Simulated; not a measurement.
Ionisation of the uranium ion U2+, [Rn] 5f4, to [Rn] 5f3 as the strength of local exchange is varied. All-electron calculation, scalar-relativistic Kohn-Sham, Slater X-alpha exchange (alpha = 2/3 is LDA exchange), no correlation, spin-polarised, spherical densities, finite nucleus; open shells are filled with parallel spins first (spin-orbit coupling, left out, can overturn this in heavy ions); Fermi nuclear charge, rms radius 5.8571 fm. Program: a radial shooting solver on a logarithmic mesh with Libxc functionals.

| alpha | E(U2+) (hartree) | exchange (hartree) | IE (eV) | -e of the level emptied (eV) | <r> of it (bohr) |
|---|---|---|---|---|---|
| 0.552 | -27859.6631 | -369.9255 | 16.715 | 11.112 (5f) | 1.626 |
| 0.585 | -27881.9631 | -392.3675 | 17.343 | 11.639 (5f) | 1.600 |
| 0.667 | -27937.4557 | -448.2894 | 18.975 | 13.034 (5f) | 1.542 |
| 0.764 | -28003.2471 | -514.7295 | 21.026 | 14.834 (5f) | 1.483 |
| 0.86 | -28068.5173 | -580.7916 | 23.178 | 16.762 (5f) | 1.433 |
| 0.898 | -28094.3965 | -607.0253 | 24.061 | 17.563 (5f) | 1.415 |
| 0.901 | -28096.4406 | -609.0984 | 24.131 | 17.627 (5f) | 1.414 |

NIST Atomic Spectra Database: 19.8 +/- 0.3 eV (measured). The Delta-SCF value meets it near alpha = 0.71. Open shells are spherical and high-spin; term and fine-structure splittings are not resolved. Spin-orbit splitting is averaged out at the scalar-relativistic level.

Timing: 14 timed runs behind this needed 0.32 to 0.37 s of wall time each (median 0.34 s), on one thread (processor not recorded).
